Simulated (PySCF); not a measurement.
Ga(F)(OH)2(SH2) (FGaH4O2S), SMILES S.[F][Ga]([OH])[OH] (of its parts, which are bonded in the computed structure), neutral, multiplicity 1. Atoms are numbered in the order given.

```xyz
9

Ga     0.4563     0.0012    -0.2766
F      0.7972     1.5722     0.4736
O      1.5583    -1.3645     0.0772
H      2.1708    -1.1718     0.7990
O     -0.4875     0.0314    -1.8057
H     -0.1605    -0.6000    -2.4593
S     -1.7457    -0.1822     1.1526
H     -1.5937     1.1430     1.3892
H     -2.3741     0.0208    -0.0313
```

Geometry optimised at B3LYP-D3(BJ)/def2-SVP. The structure was generated by enumeration; whether it is a known compound was not checked. Other conformers were not sampled.

Two levels are set side by side: PBE/pcSseg-1 (PySCF) and PBE0/pcSseg-1 (PySCF). GIAO shifts against CFCl3 (¹⁹F), H2O (¹⁷O), H2S (³³S), TMS (¹H) at the same level; non-relativistic, no solvent, atoms listed together averaged. Differences are taken from unrounded values.

| quantity | PBE0 | PBE | PBE minus PBE0 |
|---|---|---|---|
| δ(¹⁹F) of F2 (ppm) | -168.3 | -166.8 | 1.5 |
| δ(³³S) of S7 (ppm) | 51.5 | 64.5 | 13.0 |

Rough cost on one machine, each run with all the roots and properties that it gave: PBE0 against PBE within a factor of 2.
